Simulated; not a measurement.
`[Cl][SnH2][GeH3]` + `CN[SiH3]` → `[SiH3]N[CH2][GeH3]` + `[Cl][SnH3]`  (formal exchange of groups at a Ge–Sn bond)

Calculated with an electronic-structure code (gas phase, PBE0-D4/def2-TZVP geometries, no zero-point term in ΔE). CBS: MP2 limit from def2 TZ/QZ plus the TZ coupled-cluster correction, frozen cores. Functionals use def2-TZVPP. Elements past krypton have def2 core potentials. For Ge, Sn outer-core shells are correlated without core-valence functions, which leaves a few kJ/mol of doubt a bond. Scalar relativity is left out up to krypton. Each species was taken in one conformer, which may not be the lowest.

| level | ΔE (kJ/mol) |
| --- | --- |
| PBE-QIDH | 72.9 |
| RPA@PBE/def2-TZVPP | 62.0 |

(1) What does CCSD(T)/CBS give? (Estimate.)

Largest T1 diagnostic among the species: 0.012.

Answers

(1) The program gave: +73.8 kJ/mol. The listed levels differ from it by -0.9, -11.8 kJ/mol.

In def2-TZVPP, CCSD(T) changes the Hartree–Fock value by −6.8 kJ/mol (the triples alone add −1.1 kJ/mol) and MP2 changes it by −4.5 kJ/mol. At CCSD(T), def2-SVP lies −4.6 kJ/mol from the extrapolated value and def2-TZVPP −7.6 kJ/mol.

CCSD(T)/CBS has its own doubt, a few kJ/mol and more with outer-core shells, so smaller differences from it don't rank the levels.

Wall-clock times of runs on species here (5 to 13 atoms): PBE0-D4/def2-TZVPP single point (4 runs), 1.1 to 5.5 s each; PBE0-D4/def2-TZVP vibrational analysis (4 runs), 15 s to 2.8 min each. They ran on 2 to 4 threads of Arm Neoverse V1 (where recorded). Some hosts were shared, so the times are rough. The program was a development build.
